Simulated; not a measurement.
`NC(F)CO` and `NC(F)[SiH3]` differ in one atom or group.

PBE0-D4/def2-TZVP geometries, multiplicity 1. Each molecule was computed in one conformer, which needn't be the lowest.

| property | `NC(F)CO` |
| --- | --- |
| HOMO–LUMO gap (PBE0/def2-TZVPP) / eV | 8.82 |
| HOMO–LUMO gap (ωB97M-V/def2-TZVPP) / eV | 12.70 |
| HOMO energy (PBE0/def2-TZVPP) / eV | -7.80 |
| HOMO energy (ωB97M-V/def2-TZVPP) / eV | -10.24 |
| HOMO–LUMO gap (B3LYP/def2-TZVPP) / eV | 8.20 |
| LUMO energy (PBE0/def2-TZVPP) / eV | 1.02 |

Q: What does the change do to each property? (Best estimate.)

A: Computed: 
| property | `NC(F)[SiH3]` | shift |
| --- | --- | --- |
| HOMO–LUMO gap (PBE0/def2-TZVPP) / eV | 8.54 | -0.28 |
| HOMO–LUMO gap (ωB97M-V/def2-TZVPP) / eV | 12.48 | -0.22 |
| HOMO energy (PBE0/def2-TZVPP) / eV | -7.99 | -0.19 |
| HOMO energy (ωB97M-V/def2-TZVPP) / eV | -10.38 | -0.14 |
| HOMO–LUMO gap (B3LYP/def2-TZVPP) / eV | 8.03 | -0.17 |
| LUMO energy (PBE0/def2-TZVPP) / eV | 0.54 | -0.48 |

With PBE0 the HOMO falls by 0.19 eV and the LUMO falls by 0.48 eV, so the gap narrows by about 0.29 eV. PBE moves the HOMO by -0.27 eV and ωB97M-V by -0.14 eV. The zero-point energy changes by -50.9 kJ/mol with -3 modes.

B3LYP here is the variant with VWN-RPA as its local correlation; programs differ in this.

Positive LUMOs are unbound, so they and the gaps depend on the basis.

Wall times of runs on species here (10 to 11 atoms): PBE0-D4/def2-TZVPP single point (2 runs), 2.2 to 4.2 s each; B97M-V/def2-TZVPP single point (2 runs), 7.5 to 12 s each; PBE0-D4/def2-TZVP relaxation (2 runs), 22 to 31 s each; PBE0-D4/def2-TZVP vibrational analysis (2 runs), 1.8 to 2.5 min each. They ran on 2 to 4 threads of Arm Neoverse V1. The hosts were shared, so the times are rough. The program was a development build.
